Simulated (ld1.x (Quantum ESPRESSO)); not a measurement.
# No (Z = 102) PAW: all-electron and pseudo phase curves

```json
{"Element": "nobelium (No)", "Generator": "ld1.x (Quantum ESPRESSO) 7.5", "Type": "PAW", "Functional": "PBE", "Relativity": "scalar-relativistic", "Frozen core": "[Xe] 4f14 5d10 5f13", "Valence charge": "11", "Reference configuration": "6s2 6p6 6d0 7s0 7p0 (charge +3)", "Partial waves": "6s (bound): rcut 1.55, rcutus 1.75 bohr; 7s (bound, empty): rcut 1.55, rcutus 1.75 bohr; 6p (bound): rcut 2.20, rcutus 2.95 bohr; 7p (bound, empty): rcut 2.20, rcutus 2.95 bohr; 6d (bound, empty): rcut 2.35, rcutus 2.55 bohr; 6d channel at 2.45 Ry: rcut 2.35, rcutus 2.55 bohr", "Local potential": "all-electron potential smoothed inside 2.75 bohr (lloc = -2)", "Core correction": "a·sin(br)/r model core, default radius (ld1.x builds one for every PAW set, though the input has nlcc=.false.)", "Augmentation charge": "BESSEL, radius 1.40 bohr"}
```

The phase is arctan(r·u′/u) with u = r·R(r), unwrapped; energies in Ry, scanned from -9 to 5 Ry. A pole is an energy at which the radial function vanishes at the test radius. The pseudo phase is shifted by a multiple of π to meet the all-electron one at the reference energy, and phase errors are pseudo minus all-electron; the curves can meet again beyond the range given. Levels narrower than the energy grid can be missing from the lists of poles. n/a: not evaluated, since a narrow level or a reset projector energy made the automatic matching unsafe.

| channel | radius (bohr) | reference energy (Ry) | poles, all-electron | poles, pseudo | unbroken range about the reference energy with phases within 0.05 rad | phase error 1 Ry above the reference energy (rad) |
| --- | --- | --- | --- | --- | --- | --- |
| s | 3.22 | -1.85 | -0.72 | -0.72 | n/a | n/a |
| p | 3.22 | -1.28 | -3.96, 0.95 | -3.96, 1.06 | below 2.7 | +0.006 |
| d | 3.22 | -1.74 | -1.32, 3.37 | -1.32, 3.37 | the whole range | +0.001 |

Phases in the p channel:

```json
{"E (Ry)": "-9.00", "all-electron": "1.453", "pseudo": "1.453"}
{"E (Ry)": "-8.76", "all-electron": "1.450", "pseudo": "1.451"}
{"E (Ry)": "-8.52", "all-electron": "1.448", "pseudo": "1.448"}
{"E (Ry)": "-8.28", "all-electron": "1.446", "pseudo": "1.446"}
{"E (Ry)": "-8.04", "all-electron": "1.443", "pseudo": "1.444"}
{"E (Ry)": "-7.80", "all-electron": "1.440", "pseudo": "1.441"}
{"E (Ry)": "-7.56", "all-electron": "1.438", "pseudo": "1.438"}
{"E (Ry)": "-7.32", "all-electron": "1.434", "pseudo": "1.435"}
{"E (Ry)": "-7.08", "all-electron": "1.431", "pseudo": "1.431"}
{"E (Ry)": "-6.84", "all-electron": "1.427", "pseudo": "1.428"}
{"E (Ry)": "-6.60", "all-electron": "1.423", "pseudo": "1.424"}
{"E (Ry)": "-6.36", "all-electron": "1.419", "pseudo": "1.419"}
{"E (Ry)": "-6.12", "all-electron": "1.414", "pseudo": "1.415"}
{"E (Ry)": "-5.88", "all-electron": "1.409", "pseudo": "1.409"}
{"E (Ry)": "-5.64", "all-electron": "1.402", "pseudo": "1.403"}
{"E (Ry)": "-5.40", "all-electron": "1.395", "pseudo": "1.396"}
{"E (Ry)": "-5.16", "all-electron": "1.386", "pseudo": "1.387"}
{"E (Ry)": "-4.92", "all-electron": "1.375", "pseudo": "1.376"}
{"E (Ry)": "-4.68", "all-electron": "1.360", "pseudo": "1.361"}
{"E (Ry)": "-4.44", "all-electron": "1.333", "pseudo": "1.334"}
{"E (Ry)": "-4.20", "all-electron": "1.239", "pseudo": "1.240"}
{"E (Ry)": "-3.96", "all-electron": "-1.585", "pseudo": "-1.585"}
{"E (Ry)": "-3.72", "all-electron": "-1.733", "pseudo": "-1.732"}
{"E (Ry)": "-3.48", "all-electron": "-1.771", "pseudo": "-1.770"}
{"E (Ry)": "-3.24", "all-electron": "-1.797", "pseudo": "-1.796"}
{"E (Ry)": "-3.00", "all-electron": "-1.824", "pseudo": "-1.822"}
{"E (Ry)": "-2.76", "all-electron": "-1.853", "pseudo": "-1.852"}
{"E (Ry)": "-2.52", "all-electron": "-1.891", "pseudo": "-1.889"}
{"E (Ry)": "-2.28", "all-electron": "-1.940", "pseudo": "-1.939"}
{"E (Ry)": "-2.04", "all-electron": "-2.011", "pseudo": "-2.010"}
{"E (Ry)": "-1.80", "all-electron": "-2.124", "pseudo": "-2.123"}
{"E (Ry)": "-1.56", "all-electron": "-2.326", "pseudo": "-2.324"}
{"E (Ry)": "-1.32", "all-electron": "-2.731", "pseudo": "-2.729"}
{"E (Ry)": "-1.08", "all-electron": "-3.424", "pseudo": "-3.421"}
{"E (Ry)": "-0.84", "all-electron": "-3.998", "pseudo": "-3.994"}
{"E (Ry)": "-0.60", "all-electron": "-4.289", "pseudo": "-4.284"}
{"E (Ry)": "-0.36", "all-electron": "-4.441", "pseudo": "-4.436"}
{"E (Ry)": "-0.12", "all-electron": "-4.532", "pseudo": "-4.526"}
{"E (Ry)": "0.12", "all-electron": "-4.593", "pseudo": "-4.586"}
{"E (Ry)": "0.36", "all-electron": "-4.638", "pseudo": "-4.630"}
{"E (Ry)": "0.60", "all-electron": "-4.672", "pseudo": "-4.664"}
{"E (Ry)": "0.84", "all-electron": "-4.701", "pseudo": "-4.691"}
{"E (Ry)": "1.08", "all-electron": "-4.726", "pseudo": "-4.715"}
{"E (Ry)": "1.32", "all-electron": "-4.748", "pseudo": "-4.735"}
{"E (Ry)": "1.56", "all-electron": "-4.770", "pseudo": "-4.755"}
{"E (Ry)": "1.80", "all-electron": "-4.792", "pseudo": "-4.773"}
{"E (Ry)": "2.04", "all-electron": "-4.815", "pseudo": "-4.792"}
{"E (Ry)": "2.28", "all-electron": "-4.841", "pseudo": "-4.812"}
{"E (Ry)": "2.52", "all-electron": "-4.871", "pseudo": "-4.833"}
{"E (Ry)": "2.76", "all-electron": "-4.908", "pseudo": "-4.857"}
{"E (Ry)": "3.00", "all-electron": "-4.958", "pseudo": "-4.886"}
{"E (Ry)": "3.24", "all-electron": "-5.030", "pseudo": "-4.923"}
{"E (Ry)": "3.48", "all-electron": "-5.146", "pseudo": "-4.972"}
{"E (Ry)": "3.72", "all-electron": "-5.366", "pseudo": "-5.043"}
{"E (Ry)": "3.96", "all-electron": "-5.855", "pseudo": "-5.158"}
{"E (Ry)": "4.20", "all-electron": "-6.668", "pseudo": "-5.375"}
{"E (Ry)": "4.44", "all-electron": "-7.198", "pseudo": "-5.852"}
{"E (Ry)": "4.68", "all-electron": "-7.435", "pseudo": "-6.654"}
{"E (Ry)": "4.92", "all-electron": "-7.557", "pseudo": "-7.192"}
```

Timing: the calculation behind this took 3.8 s (wall time) on one thread (processor not recorded).
